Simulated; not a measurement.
The numbers below are computed, except where a source is named.
Task: Rn I, configuration [Rn] (the NIST ground configuration). Level of theory: scalar-relativistic Kohn-Sham, PBE, spin-polarised, spherical densities, point nucleus (a radial shooting solver on a logarithmic mesh with Libxc functionals). Some entries of the table are withheld. Estimate them.

| orbital | occ. | eigenvalue (hartree) | <r> (bohr) |
|---|---|---|---|
| 1s | 2 | -3625.425 | 0.01503 |
| 2s | 2 | -660.1643 | (1) |
| 2p | 6 | -559.5209 | 0.05800 |
| 3s | 2 | -161.9050 | 0.1631 |
| 3p | 6 | -133.4602 | 0.1660 |
| 3d | 10 | -106.2787 | 0.1506 |
| 4s | 2 | -38.59892 | 0.3565 |
| 4p | 6 | -29.29021 | 0.3817 |
| 4d | 10 | -19.08482 | 0.3987 |
| 4f | 14 | -7.96223 | 0.4072 |
| 5s | 2 | -7.41035 | 0.7687 |
| 5p | 6 | -4.69586 | 0.8707 |
| 5d | 10 | -1.70024 | 1.077 |
| 6s | 2 | (2) | 1.863 |
| 6p | 6 | -0.28353 | 2.479 |

Result: 
(1) 2s <r> (bohr): 0.06322
(2) 6s eigenvalue (hartree): -0.80403

Cost: the calculation behind this took 0.3 s (wall time) on one thread (processor not recorded).
